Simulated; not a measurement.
Reactions of CH₅ISSi (`SC[SiH2]I`).

Computed with an electronic-structure code on PBE0-D4/def2-TZVP structures; ΔE is electronic, products minus reactants. CCSD(T)/CBS is the MP2 limit (def2-TZVPP, def2-QZVPP) plus CCSD(T) − MP2 in def2-TZVPP, frozen cores. This one scheme is used for every species, atoms too. For atomizations the MP2-based limit and the directly extrapolated one differ by several kJ/mol either way, and by 10 to 25 for some Ge, Se and Sn compounds, so smaller differences from it don't rank the levels. Functionals use def2-TZVPP. B3LYP here is the variant with VWN-RPA as its local correlation; programs differ in this. No spin–orbit coupling; open shells (•) take unrestricted orbitals. Spin–orbit coupling would lower the free atoms: a little for C, S, Si; strongly for I. Elements past krypton have def2 core potentials. Bonds to Ge, I, Se are less sure, by a few kJ/mol each and by 10 to 20 or more in all where they break to atoms, as the def2 sets lack core-valence functions. Scalar relativity is left out up to krypton. One conformer a species, not always the lowest.

```
                                                reaction  B3LYP-D4 (kJ/mol)  ωB97M-V (kJ/mol)  HF/CBS(def2) (kJ/mol)  CCSD(T)/CBS(def2) (kJ/mol)
                    `SC[SiH2]I` + H–F → `F[SiH2]CS` + HI                -50               -49                    -71                         -38
                 `SC[SiH2]I` → C• + 5 H• + I• + S• + Si•               2795              2815                   2058                        2823
 `SC[SiH2]I` + `[SH][GeH3]` → `[GeH3][S][SiH2]I` + CH₃SH                -61               -59                    -65                         -62
                  `SC[SiH2]I` + H–F → `F[SiH2]I` + CH₃SH               -131              -129                   -164                        -123
               `SC[SiH2]I` + H₂Se → `SC[SiH2][SeH]` + HI                 30                31                     32                          33
                 `SC[SiH2]I` + CH₃OH → `CO[SiH2]CS` + HI                -10                -8                    -20                          -1
`SC[SiH2]I` + `[NH2][AlH2]` → `[AlH2][NH]CS` + `[SiH3]I`                 68                74                     60                          77
                  `SC[SiH2]I` + H₂O → `O[SiH2]I` + CH₃SH                -95               -93                   -122                         -87
   `SC[SiH2]I` + `CCO[SiH3]` → `C[SiH2]CS` + `[SiH3]OCI`                 89                96                    112                          97
                   `SC[SiH2]I` + H–F → `FC[SiH2]I` + H₂S                 53                56                     35                          70
```

Largest T1 diagnostic: 0.012, for `[AlH2][NH]CS`.

Wall-clock times of runs on species here (2 to 13 atoms): PBE0-D4/def2-TZVPP single point (22 runs), 0.15 to 14 s each; B97M-V/def2-TZVPP single point (20 runs), 0.45 to 24 s each; wB97M-V/def2-TZVPP single point (22 runs), 0.55 to 20 s each; PBE0-D4/def2-TZVP relaxation (22 runs), 0.6 s to 1.9 min each; MP2/def2-QZVPP single point (14 runs), 5.5 to 30 s each; PBE0-D4/def2-TZVP vibrational analysis (20 runs), 0.8 s to 3.5 min each. They ran on 2 to 4 threads of various AMD EPYC, Arm Neoverse and Intel Xeon processors (where recorded). Some hosts were shared with other jobs. The program was a development build.
